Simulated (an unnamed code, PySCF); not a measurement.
C2HCl2, doublet, at a GFN2-xTB geometry. Base run: CASSCF(7,5)/cc-pVDZ (PySCF).

Here is a job for PySCF.
```python
from pyscf import gto, scf, mcscf
import numpy

mol = gto.Mole()
mol.atom = '''
    Cl    2.160059    0.011545    0.031199
    C     0.536581   -0.218774   -0.001824
    C    -0.543641    0.505079    0.014091
    Cl   -2.122317   -0.206207   -0.039072
    H    -0.599260    1.591429    0.060227
'''
mol.basis = 'cc-pvdz'
mol.charge = 0
mol.spin = 1
mol.verbose = 4
mol.build()

mf = scf.ROHF(mol)
mf.kernel()
mc = mcscf.CASSCF(mf, 5, 7)
mc.fix_spin_(ss=0.75)
mc.kernel()
occ = numpy.linalg.eigvalsh(mc.fcisolver.make_rdm1(mc.ci, mc.ncas, mc.nelecas))[::-1]
ss = mc.fcisolver.spin_square(mc.ci, mc.ncas, mc.nelecas)[0]
print('natural occupations', occ.round(4), ' <S^2>', round(ss, 4))
```

Programs used: unnamed code, PySCF; a row that names a program was run with it.

Each row names what was changed in the base input (with any setting that the change needs).

```csv
change,ΔE vs base (mEh),natural occupations,<S^2> of the state,outcome
base,0.000,2.00 2.00 1.91 1.00 0.09,0.75,converged
state_average = 2 states,?,-,-,converged
orbitals = fixed (CASCI); correction = SC-NEVPT2,-492.5,2.00 2.00 1.96 1.00 0.04,0.75,converged
"active space = 7 electrons, 6 orbitals",?,?,0.75,converged
"active space = 5 electrons, 6 orbitals",-29.980,1.98 1.92 1.00 0.08 0.02 0.00,0.75,converged
code = unnamed,-0.156,-,-,converged
"active space = 7 electrons, 9 orbitals",-43.150,1.99 1.98 1.92 1.00 0.08 0.02 0.01 0.01 0.00,0.75,converged
solver = newton,-,-,-,not converged
correction = SC-NEVPT2,-492.0,2.00 2.00 1.91 1.00 0.09,0.75,converged
"active space = 7 electrons, 8 orbitals",-42.207,1.98 1.97 1.91 1.00 0.09 0.03 0.01 0.01,0.75,converged
orbitals = fixed (CASCI),?,2.00 2.00 1.96 1.00 0.04,0.75,converged
```

Problem. Fill in the missing entries.

Solution. 
- state_average = 2 states, ΔE vs base (mEh): 6.010
- active space = 7 electrons, 6 orbitals, ΔE vs base (mEh): -25.403
- active space = 7 electrons, 6 orbitals, natural occupations: 2.00 1.98 1.92 1.00 0.08 0.02
- orbitals = fixed (CASCI), ΔE vs base (mEh): 21.623

Active orbitals are taken around the Fermi level unless the row says otherwise; CASSCF can end in different local minima, and two programs can end on different orbitals. State-averaged rows give the lowest state.

Open shells are given as the SCF converged; they aren't shown to be the lowest states, and a large step between rows can be another state.
